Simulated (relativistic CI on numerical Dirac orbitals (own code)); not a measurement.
**Calculated levels, Md⁷⁵⁺**

Calculated at this level of theory: Dirac-Coulomb-Breit CI, KLI orbitals optimised for each configuration, a model potential for QED, unscaled Slater integrals (own radial code, finite nucleus).

CI space (outside the closed core [Ne]): 3s²3p⁶3d⁸, 3s²3p⁵3d⁹, 3s²3p⁴3d¹⁰, 3s3p⁶3d⁹, 3p⁶3d¹⁰, 3s3p⁵3d¹⁰, 3s²3p⁶3d⁷4s, 3s²3p⁶3d⁷4p, 3s²3p⁴3d⁹4s, 3s²3p⁶3d⁷4d, 3s²3p⁵3d⁸4s, 3s²3p⁶3d⁷4f, 3s²3p⁴3d⁹4p, 3s²3p⁴3d⁹4d, 3s²3p⁶3d⁶4s², 3s²3p⁵3d⁸4p, 3s3p⁵3d⁹4s, 3s²3p⁶3d⁶4s4p, 3s²3p⁵3d⁸4d, 3s3p⁵3d⁹4p, 3s²3p⁶3d⁷5s, 3s²3p⁶3d⁶4s4d, 3s²3p⁵3d⁸4f, 3s²3p⁶3d⁶4p², 3s3p⁶3d⁸4s, 3s²3p⁵3d⁷4s², 3s3p⁵3d⁹4d, 3s²3p⁶3d⁷5p, 3s²3p⁶3d⁶4p4d, 3s²3p⁶3d⁷5d, 3p⁶3d⁹4s, 3s²3p⁵3d⁷4s4p, 3s²3p⁶3d⁷5f, 3s3p⁶3d⁸4p, 3s²3p⁶3d⁷5g, 3p⁶3d⁹4p. Levels of other configurations are missing.

The lowest level is 3s²3p⁶3d⁸ ³F4, with 83 % of that term; Hund's rules for 3s²3p⁶3d⁸ give ³F with J = 4, in agreement.

```
No.  Configuration  Term  J   E (eV)    %  Lifetime (s)
  1      3s²3p⁶3d⁸    ³F  4     0.00   83              
  2      3s²3p⁶3d⁸    ¹D  2    14.24   48      7.56e+00
  3      3s²3p⁶3d⁸    ¹S  0    46.72   56      2.94e-02
  4      3s²3p⁶3d⁸    ³F  3   293.74  100      3.32e-09
  5      3s²3p⁶3d⁸    ³P  2   308.52   51      5.86e-09
  6      3s²3p⁶3d⁸    ¹G  4   314.19   83      1.31e-08
  7      3s²3p⁶3d⁸    ³P  1   317.56  100      4.54e-09
  8      3s²3p⁶3d⁸    ³F  2   598.20   65      2.25e-09
  9      3s²3p⁶3d⁸    ³P  0   635.79   56      2.00e-09
 10      3s²3p⁵3d⁹   ³F°  4   849.81  100      5.54e-13
 11      3s²3p⁵3d⁹   ¹D°  2   865.08   49      2.49e-13
 12      3s²3p⁵3d⁹   ³D°  3   889.07   74      1.26e-13
 13      3s²3p⁵3d⁹   ¹P°  1   906.10   58      1.73e-13
 14      3s²3p⁵3d⁹   ³D°  2  1165.78   54      1.86e-13
 15      3s²3p⁵3d⁹   ³P°  0  1178.67  100      1.98e-13
 16      3s²3p⁵3d⁹   ³F°  3  1179.44   54      1.87e-13
 17      3s²3p⁵3d⁹   ³P°  1  1179.61   51      1.80e-13
 18     3s²3p⁴3d¹⁰    ³P  2  1747.28   67      9.08e-14
 19     3s²3p⁴3d¹⁰    ¹S  0  1779.15   66      8.63e-14
 20      3s²3p⁵3d⁹   ³P°  2  2418.23   48      1.36e-14
 21      3s²3p⁵3d⁹   ³F°  3  2427.03   42      1.29e-14
 22      3s²3p⁵3d⁹   ³F°  2  2687.75   74      2.80e-14
 23      3s²3p⁵3d⁹   ³D°  1  2739.56   49      1.14e-14
 24       3s3p⁶3d⁹    ³D  3  2809.11  100      1.24e-14
 25       3s3p⁶3d⁹    ¹D  2  2827.92   55      1.25e-14
 26       3s3p⁶3d⁹    ³D  1  3108.13  100      1.27e-14
 27       3s3p⁶3d⁹    ³D  2  3115.98   54      1.46e-14
 28     3s²3p⁴3d¹⁰    ³P  1  3283.67  100      1.21e-14
 29     3s²3p⁴3d¹⁰    ¹D  2  3304.53   65      1.02e-14
 30      3d⁷(4F)4s    ⁵F  5  3416.45   52      2.82e-11
 31      3d⁷(4F)4s    ³F  4  3422.06   42      5.96e-12
 32      3d⁷(2P)4s    ³P  2  3438.73   51      1.11e-11
 33      3d⁷(2P)4s    ¹P  1  3440.96   32      7.05e-12
 34      3d⁷(2D)4s    ³D  3  3450.61   53      8.66e-12
 35      3d⁷(2D)4s    ¹D  2  3453.98   32      5.10e-12
 36      3d⁷(2G)4p   ³F°  4  3583.13   34      8.48e-12
 37      3d⁷(4F)4p   ³G°  5  3585.24   36      1.06e-11
 38      3d⁷(2P)4p   ³P°  1  3604.34   30      8.02e-12
 39      3d⁷(2P)4p   ³D°  2  3605.19   29      1.05e-11
 40      3d⁷(2D)4p   ³P°  2  3616.55   29      5.94e-12
 41      3d⁷(2D)4p   ³F°  3  3617.81   27      7.50e-12
 42      3s3p⁵3d¹⁰   ³P°  2  3662.66  100      2.10e-14
 43      3d⁷(4F)4s    ⁵F  4  3713.18   72      2.01e-11
 44      3d⁷(4F)4s    ³F  3  3716.87   46      7.69e-12
 45      3s3p⁵3d¹⁰   ¹P°  1  3717.23   64      9.51e-15
```

Energies count from the lowest computed level; ° marks odd parity; lifetimes are radiative, by E1, M1, E2, M2 decay to levels of this space only. Percentages are summed over parent terms; the parents shown are those of the largest component, closed shells are left out there.

The mean weight of the leading LS term, summed over parents, in these 45 levels is 61 %, and that of the leading jj configuration (from the same eigenvectors) 100 %, so jj coupling describes them better and the LS labels are nominal.

At this charge energies of transitions that change n are usually good to better than 1 %, and those within a shell (Δn = 0) to a few per cent.

LS names give the leading component of a level, which can be under half, so a name can repeat, a term be missing and a line seem to break the LS rules.

Run time: the calculation behind this took 6.8 s of wall time on one thread (processor not recorded).
